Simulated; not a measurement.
Task: Coherent X-ray form factor from a spherical all-electron density. All-electron calculation, Dirac Kohn-Sham, BLYP, spin-unpolarised, spherical densities, finite nucleus; Fermi nuclear charge, rms radius of each element as measured or else 0.836 A^(1/3) + 0.57 fm. Program: a radial shooting solver on a logarithmic mesh with Libxc functionals.

sin(theta)/lambda (1/angstrom)  f0 (electrons)
0.05                                    70.894
0.1                                     70.578
0.15                                    70.056
0.2                                     69.339
0.25                                    68.436
0.3                                     67.363
0.4                                     64.773
0.5                                     61.718
0.6                                     58.357
0.8                                     51.321
1                                       44.632
1.25                                    37.494
1.5                                     31.822
2                                       23.717

The species is in the configuration that NIST lists as its ground one. Which atom or ion scatters so?

Result: The darmstadtium ion Ds39+, [Xe] 4f14 5d(3/2: 3, 5/2: 0). Extrapolating in s^2 from the first two rows gives f0(0) = 71.0, near the electron count 71; among species with that count, the fall with angle is slower the higher Z, and the table is that of Z = 110; from so few rows the species is fixed only to a neighbour or two.

Run time: the run behind this took 0.4 s (wall time) on one thread (processor not recorded).
